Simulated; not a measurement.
Input (RI-MP2/def2-QZVPP): A basis named .json is the Basis Set Exchange file of that set.

Input:
```yaml
crystal:
  periodic: [false, false, false]
  atoms:
    - {symbol: B, position_ang: [-0.81529244, 0.05062749, 0.12459122]}
    - {symbol: N, position_ang: [0.70866285, -0.07591415, -0.00727392]}
    - {symbol: H, position_ang: [-1.43644041, -0.13852978, -0.96916970]}
    - {symbol: H, position_ang: [-1.31670471, 0.94637580, -0.62650059]}
    - {symbol: H, position_ang: [-1.41064413, -0.19461223, 1.10905927]}
    - {symbol: H, position_ang: [1.02090447, -1.06805327, 0.19048835]}
    - {symbol: H, position_ang: [1.19861233, 0.54212873, 0.69906683]}
    - {symbol: H, position_ang: [1.06009472, 0.19095240, -0.97498284]}
basis:
  gaussian:
    orbitals: def2-QZVPP.json
    fitting: {mean_field: def2-universal-jkfit, correlation: def2-QZVPP-RIFIT.json}
magnetization: {spin_polarized: true, initial_magnetization: 2}
correlation: {method: mp2, electrons: outside_noble_gas}
```

Output:

```
WARN dft: RAYON_NUM_THREADS=1 ignored (pool sized by the plan → 1); use --threads N
Functional definition: HF
integrals: 0.27 GiB planned
260 factors; integrals over basis functions are off by at most 2.2e0 eV
mean field: 0.71 GiB planned
mean field evaluation 1: about -2241.2112 eV, gradient 2.0e1 eV
mean field evaluation 2: about -2243.2487 eV, gradient 1.1e1 eV
mean field evaluation 4: about -2243.8481 eV, gradient 6.8e-1 eV
mean field evaluation 8: about -2243.8610 eV, gradient 1.0e-5 eV
mean field evaluation 16: about -2243.8499 eV, gradient 4.8e-1 eV
mean field -2243.86095885 eV, -82.4603692943 hartree, gradient 2.4e-6 eV, S^2 2.009773; 4 other end points of the search recorded, 0 dependent functions left out
2 core orbitals not correlated
618 factors; their error is unknown
reference -2243.86095885 eV, -82.4603692943 hartree; 8, 6 occupied and 284, 286 virtual orbitals, 618 factors
second order -10.47141487 eV of doubles, -0.00000000 eV of singles
Total energy: -2254.33237372 eV, -82.8451866929 hartree
```
